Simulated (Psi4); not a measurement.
C3H7Si, charge +1, singlet, geometry from GFN2-xTB (a state made from the parent by changing its charge); PBE/6-31G (Psi4 1.11).

The Psi4 input:
```
memory 2 GB

molecule {
1 1
  C     0.11008184   -1.24403197    0.51600597
  C     1.21992691   -0.18829585    0.21906911
  Si   -0.09074557    1.02551324   -0.42536765
  C    -1.16186206   -0.46789349    0.05310847
  H     0.06694008   -1.50207124    1.56988077
  H     0.25692331   -2.15790036   -0.05177896
  H     1.96256275   -0.52504064   -0.50385796
  H     1.77426284    0.12497761    1.10343330
  H    -0.20921425    2.36432470   -0.98068674
  H    -1.88910843   -0.30506467    0.84817330
  H    -1.70080852   -0.95508291   -0.75911796
}

set basis 6-31g
set dft_spherical_points 974

energy('pbe')
print_variables()
```

Output, abridged:

```
   => Loading Basis Set <=

    Name: 6-31G
    Role: ORBITAL
    Keyword: BASIS

         ---------------------------------------------------------
                                   SCF
               by Justin Turney, Rob Parrish, Andy Simmonett
                          and Daniel G. A. Smith
                              RKS Reference
         ---------------------------------------------------------

  ==> Geometry <==

    Molecular point group: c1
    Full point group: C1

    Geometry (in Angstrom), charge = 1, multiplicity = 1:

       Center              X                  Y                   Z               Mass
    ------------   -----------------  -----------------  -----------------  -----------------
         C            0.113705818883    -1.284986439531     0.532993276609    12.000000000000
         C            1.223550888883    -0.229250319531     0.236056416609    12.000000000000
         SI          -0.087121591117     0.984558770469    -0.408380343391    27.976926534650
         C           -1.158238081117    -0.508847959531     0.070095776609    12.000000000000
         H            0.070564058883    -1.543025709531     1.586868076609     1.007825032230
         H            0.260547288883    -2.198854829531    -0.034791653391     1.007825032230
         H            1.966186728883    -0.565995109531    -0.486870653391     1.007825032230
         H            1.777886818883     0.084023140469     1.120420606609     1.007825032230
         H           -0.205590271117     2.323370230469    -0.963699433391     1.007825032230
         H           -1.885484451117    -0.346019139531     0.865160606609     1.007825032230
         H           -1.697184541117    -0.996037379531    -0.742130653391     1.007825032230

  Running in c1 symmetry.

  Rotational constants: A =      0.31762  B =      0.21180  C =      0.13659 [cm^-1]
  Rotational constants: A =   9522.07832  B =   6349.71080  C =   4094.96365 [MHz]
  Nuclear repulsion =  158.000792753792524

  Charge       = 1
  Multiplicity = 1
  Electrons    = 38
  Nalpha       = 19
  Nbeta        = 19

  ==> Algorithm <==

  SCF Algorithm Type is DF.
  DIIS enabled.
  MOM disabled.
  Fractional occupation disabled.
  Guess Type is SAD.
  Energy threshold   = 1.00e-06
  Density threshold  = 1.00e-06
  Integral threshold = 1.00e-12

  ==> Primary Basis <==

  Basis Set: 6-31G
    Blend: 6-31G
    Number of shells: 36
    Number of basis functions: 54
    Number of Cartesian functions: 54
    Spherical Harmonics?: false
    Max angular momentum: 1

  ==> DFT Potential <==

   => LibXC <=

    Version 7.1.2
    S. Lehtola, C. Steigemann, M. J. T. Oliveira, and M. A. L. Marques,  SoftwareX 7, 1–5 (2018) (10.1016/j.softx.2017.11.002)

   => Composite Functional: PBE <=

    PBE GGA Exchange-Correlation Functional

    J.P. Perdew et. al., Phys. Rev. Lett., 77(18), 3865-3868, 1996

    Deriv               =              1
    GGA                 =           TRUE
    Meta                =          FALSE

    Exchange Hybrid     =          FALSE
    MP2 Hybrid          =          FALSE

   => Exchange Functionals <=

    1.0000     XC_GGA_X_PBE

   => Correlation Functionals <=

    1.0000     XC_GGA_C_PBE

   => LibXC Density Thresholds  <==

    XC_GGA_C_PBE:  1.00E-12
    XC_GGA_X_PBE:  1.00E-15

   => Molecular Quadrature <=

    Radial Scheme          =       TREUTLER
    Pruning Scheme         =           NONE
    Nuclear Scheme         =       TREUTLER

    Blocking Scheme        =         OCTREE
    BS radius alpha        =              1
    Pruning alpha          =              1
    Radial Points          =             75
    Spherical Points       =            974
    Total Points           =         757870
    Total Blocks           =           5240
    Max Points             =            256
    Max Functions          =             54
    Weights Tolerance      =       1.00E-15

   => Loading Basis Set <=

    Name: (6-31G AUX)
    Role: JKFIT
    Keyword: DF_BASIS_SCF

  ==> Integral Setup <==

  SCF_SUBTYPE=INCORE selected. In-core MEM_DF algorithm will be used.
  Using in-core AOs.

  ==> MemDFJK: Density-Fitted J/K Matrices <==

    J tasked:                   Yes
    K tasked:                    No
    wK tasked:                   No
    Algorithm:                 Core
    Schwarz Cutoff:           1E-12
    Mask sparsity (%):       0.3429
    Fitting Condition:        1E-10

   => Auxiliary Basis Set <=

  Basis Set: (6-31G AUX)
    Blend: CC-PVDZ-JKFIT
    Number of shells: 171
    Number of basis functions: 548
    Number of Cartesian functions: 548
    Spherical Harmonics?: false
    Max angular momentum: 3

  Minimum eigenvalue in the overlap matrix is 6.3488608209E-03.
  Reciprocal condition number of the overlap matrix is 1.1221531792E-03.
    Using symmetric orthogonalization.

  ==> Pre-Iterations <==

  SCF Guess: Superposition of Atomic Densities via on-the-fly atomic UHF (no occupation information).

   -------------------------
    Irrep   Nso     Nmo
   -------------------------
     A         54      54
   -------------------------
    Total      54      54
   -------------------------

  ==> Iterations <==

                           Total Energy        Delta E     RMS |[F,P]|

   @DF-RKS iter SAD:  -407.21280736560266   -4.07213e+02   0.00000e+00
   @DF-RKS iter   1:  -406.86079124176018    3.52016e-01   1.63268e-02 ADIIS/DIIS
   @DF-RKS iter   2:  -403.68453661684157    3.17625e+00   3.78508e-02 ADIIS/DIIS
   @DF-RKS iter   3:  -407.26560361860840   -3.58107e+00   4.70080e-03 ADIIS/DIIS
   @DF-RKS iter   4:  -407.29625500691145   -3.06514e-02   2.58520e-03 ADIIS/DIIS
   @DF-RKS iter   5:  -407.30703542728975   -1.07804e-02   6.34740e-04 ADIIS/DIIS
   @DF-RKS iter   6:  -407.30789850087183   -8.63074e-04   1.12479e-04 ADIIS/DIIS
   @DF-RKS iter   7:  -407.30792413822383   -2.56374e-05   2.56993e-05 DIIS
   @DF-RKS iter   8:  -407.30792570659753   -1.56837e-06   5.01372e-06 DIIS
   @DF-RKS iter   9:  -407.30792577342095   -6.68234e-08   5.28138e-07 DIIS
  Energy and wave function converged.

  ==> Post-Iterations <==

   Electrons on quadrature grid:
      Ntotal   =   38.0000002007 ; deviation = 2.007e-07

    Orbital Energies [Eh]
    ---------------------

    Doubly Occupied:

       1A    -65.696949     2A    -10.099414     3A    -10.099405
       4A    -10.085271     5A     -5.341850     6A     -3.759494
       7A     -3.749781     8A     -3.748639     9A     -0.934325
      10A     -0.808051    11A     -0.740446    12A     -0.669427
      13A     -0.616687    14A     -0.616010    15A     -0.551558
      16A     -0.515225    17A     -0.486705    18A     -0.482734
      19A     -0.474720

    Virtual:

      20A     -0.350545    21A     -0.218578    22A     -0.210820
      23A     -0.110821    24A     -0.102672    25A     -0.088658
      26A     -0.045294    27A     -0.023629    28A     -0.019074
      29A      0.000990    30A      0.008358    31A      0.017495
      32A      0.069915    33A      0.080266    34A      0.083062
      35A      0.156538    36A      0.336311    37A      0.370665
      38A      0.390207    39A      0.404687    40A      0.409321
      41A      0.436029    42A      0.457577    43A      0.495764
      44A      0.585741    45A      0.677757    46A      0.686882
      47A      0.719684    48A      0.730663    49A      0.741157
      50A      0.781101    51A      0.847820    52A      0.884574
      53A      0.984981    54A      1.400703

    Final Occupation by Irrep:
              A
    DOCC [    19 ]
    NA   [    19 ]
    NB   [    19 ]

  @DF-RKS Final Energy:  -407.30792577342095

   => Energetics <=

    Nuclear Repulsion Energy =            158.0007927537925241
    One-Electron Energy =                -863.7625540568233191
    Two-Electron Energy =                 337.6509609569106942
    DFT Exchange-Correlation Energy =     -39.1971254273008753
    Empirical Dispersion Energy =           0.0000000000000000
    VV10 Nonlocal Energy =                  0.0000000000000000
    Total Energy =                       -407.3079257734209477

Computation Completed

Properties will be evaluated at   0.000000,   0.000000,   0.000000 [a0]

Properties computed using the SCF density matrix

 Multipole Moments:

 ------------------------------------------------------------------------------------
     Multipole            Electronic (a.u.)      Nuclear  (a.u.)        Total (a.u.)
 ------------------------------------------------------------------------------------

 L = 1.  Multiply by 2.5417464519 to convert [e a0] to [Debye]
 Dipole X            :         -0.3322800            0.2670847           -0.0651954
 Dipole Y            :          3.7550877           -3.0183165            0.7367711
 Dipole Z            :         -1.5575546            1.2519528           -0.3056017
 Magnitude           :                                                    0.8002966

 ------------------------------------------------------------------------------------

  Variable Map:
  ----------------------------------------------------------------------------
  "CURRENT ENERGY"              =>    -407.307925773421
  "CURRENT REFERENCE ENERGY"    =>    -407.307925773421
  "DD SOLVATION ENERGY"         =>       0.000000000000
  "DFT FUNCTIONAL TOTAL ENERGY" =>    -407.307925773421
  "DFT TOTAL ENERGY"            =>    -407.307925773421
  "DFT VV10 ENERGY"             =>       0.000000000000
  "DFT XC ENERGY"               =>     -39.197125427301
  "GRID ELECTRONS ALPHA"        =>      19.000000100363
  "GRID ELECTRONS BETA"         =>      19.000000100363
  "GRID ELECTRONS TOTAL"        =>      38.000000200725
  "NUCLEAR REPULSION ENERGY"    =>     158.000792753793
  "ONE-ELECTRON ENERGY"         =>    -863.762554056823
  "PCM POLARIZATION ENERGY"     =>       0.000000000000
  "PE ENERGY"                   =>       0.000000000000
  "SCF ITERATION ENERGY"        =>    -407.307925773421
  "SCF ITERATIONS"              =>       9.000000000000
  "SCF TOTAL ENERGY"            =>    -407.307925773421
  "TWO-ELECTRON ENERGY"         =>     337.650960956911
  "XC GRID RADIAL POINTS"       =>      75.000000000000
  "XC GRID SPHERICAL POINTS"    =>     974.000000000000
  "XC GRID TOTAL POINTS"        =>  757870.000000000000

  Array Variable Map:
  ----------------------------------------------------------------------------
  "CURRENT DIPOLE"              =>      -0.065195373886 ... -0.305601721142 1 by 3
  "SCF DIPOLE"                  =>      -0.065195373886 ... -0.305601721142 1 by 3
  "SCF TOTAL ENERGIES"          =>    -407.212807365603 ... -407.307925773421 1 by 10
```
